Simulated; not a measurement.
Results of a calculation; reference values are marked as such.
Task: Species: Rf. Configuration: [Rn] 5f13 6d3 7p2 (not the ground configuration). Level of theory: Dirac Kohn-Sham, PBE, spin-unpolarised, spherical densities, finite nucleus; open shells are shared between the two j in proportion to 2j + 1; Fermi nuclear charge, rms radius 5.95 fm (estimated from 0.836 A^(1/3) + 0.57 fm) (a radial shooting solver on a logarithmic mesh with Libxc functionals). Some entries of the table are withheld. Estimate them.

| orbital | occ. | eigenvalue (eV) | <r^2> (bohr^2) |
|---|---|---|---|
| 1s1/2 | 2 | -157130.5 | 0.0001814 |
| 2s1/2 | 2 | -30834.56 | 0.002613 |
| 2p1/2 | 2 | -29925.13 | 0.001736 |
| 2p3/2 | 4 | -22733.64 | 0.002888 |
| 3s1/2 | 2 | -8084.135 | 0.01705 |
| 3p1/2 | 2 | -7652.553 | 0.01506 |
| 3p3/2 | 4 | -5943.561 | 0.02105 |
| 3d3/2 | 4 | -5266.529 | 0.01555 |
| 3d5/2 | 6 | -4949.075 | 0.01710 |
| 4s1/2 | 2 | -2209.561 | 0.07726 |
| 4p1/2 | 2 | -2004.722 | 0.07571 |
| 4p3/2 | 4 | -1532.675 | 0.1007 |
| 4d3/2 | 4 | -1211.112 | 0.09710 |
| 4d5/2 | 6 | -1129.430 | 0.1045 |
| 4f5/2 | 6 | -705.8866 | 0.09255 |
| 4f7/2 | 8 | -682.6752 | 0.09591 |
| 5s1/2 | 2 | -530.2380 | 0.3095 |
| 5p1/2 | 2 | -443.1151 | 0.3264 |
| 5p3/2 | 4 | -316.4601 | 0.4338 |
| 5d3/2 | 4 | -189.0873 | 0.5117 |
| 5d5/2 | 6 | -170.5137 | 0.5540 |
| 6s1/2 | 2 | -83.8952 | 1.436 |
| 6p1/2 | 2 | -56.3133 | 1.736 |
| 6p3/2 | 4 | -34.9131 | 2.544 |
| 5f5/2 | 5.57143 | -27.2703 | 0.9837 |
| 5f7/2 | 7.42857 | -24.1677 | 1.045 |
| 6d3/2 | 1.2 | (1) | 6.146 |
| 6d5/2 | 1.8 | (2) | 7.272 |
| 7p1/2 | 0.666667 | (3) | 17.63 |
| 7p3/2 | 1.33333 | (4) | 27.62 |

Result: 
(1) 6d3/2 eigenvalue (eV): -6.4814
(2) 6d5/2 eigenvalue (eV): -5.2351
(3) 7p1/2 eigenvalue (eV): -3.8139
(4) 7p3/2 eigenvalue (eV): -2.3232

Timing: the run behind this needed 0.3 s of wall time on one thread (processor not recorded).
